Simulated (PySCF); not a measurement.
## MCs for M along the halogens

PBE0 with double-zeta basis sets in PySCF, for the lowest determinant that a PBE0 search found; no spin–orbit coupling. De refers to high-spin ground-configuration atoms. A positive dipole means M(−)Cs(+).

```json
{"M": "F", "basis": "def2-SVP", "state (unpaired electrons)": "singlet (closed shell)", "Re (Å)": "2.393", "ωe (cm⁻¹)": "376", "De (eV)": "4.63", "μ (D)": "7.69"}
{"M": "Cl", "basis": "def2-SVPD", "state (unpaired electrons)": "singlet (closed shell)", "Re (Å)": "2.988", "ωe (cm⁻¹)": "206", "De (eV)": "4.41", "μ (D)": "11.03"}
{"M": "Br", "basis": "def2-SVP", "state (unpaired electrons)": "singlet (closed shell)", "Re (Å)": "3.128", "ωe (cm⁻¹)": "154", "De (eV)": "3.96", "μ (D)": "10.81"}
{"M": "I", "basis": "def2-SVP", "state (unpaired electrons)": "singlet (closed shell)", "Re (Å)": "3.383", "ωe (cm⁻¹)": "118", "De (eV)": "3.51", "μ (D)": "11.84"}
{"M": "At", "basis": "def2-SVP", "state (unpaired electrons)": "singlet (closed shell)", "Re (Å)": "3.471", "ωe (cm⁻¹)": "101", "De (eV)": "3.26", "μ (D)": "11.85"}
```

The shortest bond is that of CsF (2.393 Å), the longest that of CsAt (3.471 Å).

The rows differ in basis set, which adds steps of its own.

Down a group the atoms grow and get heavier, so bonds lengthen and wavenumbers fall; this series shows no clear exception.

These are scalar-relativistic numbers at best; spin–orbit coupling would shift them, the dissociation energy most.
